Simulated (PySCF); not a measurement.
Dimer: H2O (SMILES O) (first 3 atoms) with C3H6O (SMILES CC(C)=O); geometry from B3LYP-D3(BJ)/def2-TZVP, rigid monomers moved along the line of their centres of mass till H2···O7 is 2.63 Å.
(charge 0, multiplicity 1):
| atom | x (Å) | y (Å) | z (Å) |
|---|---|---|---|
| O | -0.7171 | 0.5854 | 0.4508 |
| H | -0.6253 | -0.0665 | 1.1680 |
| H | -0.5881 | 0.0952 | -0.3662 |
| C | 0.5110 | 1.1224 | 4.2610 |
| C | 0.3502 | -0.3669 | 4.4294 |
| C | 0.7077 | -0.9439 | 5.7762 |
| O | -0.0536 | -1.0799 | 3.5321 |
| H | 1.4560 | 1.4595 | 4.6917 |
| H | 0.4434 | 1.4057 | 3.2132 |
| H | -0.2870 | 1.6233 | 4.8175 |
| H | 0.4040 | -1.9863 | 5.8344 |
| H | 1.7892 | -0.8722 | 5.9219 |
| H | 0.2417 | -0.3676 | 6.5784 |

Counterpoise-corrected where a basis set is named; no monomer relaxation. Rows marked so take none.

Rows in 6-31G*, STO-3G carry no dispersion term and start afresh at each structure (6-31G* with six Cartesian d functions).

The values were computed with PySCF for 6-31G* rows, STO-3G rows. 

Q: One of these levels gives -18.8 kJ/mol for the interaction energy. Which?
(A) BP86/6-31G* (no counterpoise)
(B) HF/STO-3G (no counterpoise)
(C) HF/6-31G*
(D) B3LYP/6-31G* (no counterpoise)

A: A, BP86/6-31G* (no counterpoise). The others give -7.5 (HF/STO-3G (no counterpoise)), -15.5 (HF/6-31G*), -21.1 (B3LYP/6-31G* (no counterpoise))
